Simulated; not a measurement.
Pa10+, configuration [Hg] 6p1 (the NIST ground configuration). All-electron calculation, non-relativistic Kohn-Sham, LDA (Slater exchange, Perdew-Wang correlation), spin-unpolarised, spherical densities, point nucleus; relativity is left out, which matters for an element this heavy. Program: a radial shooting solver on a logarithmic mesh with Libxc functionals.

Normalised radial functions P(r) = r R(r), r in bohr:

```
   r/bohr * 4f, o 5p, + 6p (the largest magnitude, 1.74, reaches the edge; | marks zero, & curves that meet)
 0.001308                             &
 0.001745                             &
 0.002327                             &
 0.003129                             &
 0.004173                             &
 0.005566                             &o
 0.007423                             *&
 0.009901                             *+o
  0.01321                             *+ o
  0.01761                             * + o
  0.02349                             *  + o
  0.03133                             *  +  o
  0.04179                             |* +  o
  0.05618                             |+*o
  0.07494                           o+|   *
  0.09995                      o  +   |       *
   0.1333                     o   +   |            *
   0.1778                            &|                   *
   0.2371                             |    +   o                *
   0.3163                             |     +     o              *
   0.4218                             + o                   *
   0.5626               o     +       |             *
   0.7504        o             +      |     *
    1.001             o               | *+
    1.346                       o     *             +
    1.795                            o*             +
    2.394                             &      +
    3.193                             & +
    4.258                             &
```

4f: eigenvalue -522.95 eV, 0 radial nodes, <r> = 0.355 bohr, 90 % of the charge inside 0.549 bohr. 5p: eigenvalue -317.40 eV, 3 radial nodes at r = 0.0667, 0.185, 0.435 bohr, <r> = 0.796 bohr, 90 % of the charge inside 1.13 bohr. 6p: eigenvalue -134.34 eV, 4 radial nodes at r = 0.0665, 0.184, 0.417, 0.925 bohr, <r> = 1.60 bohr, 90 % of the charge inside 2.23 bohr.

The calculation behind this needed 0.12 s on one thread (processor not recorded).
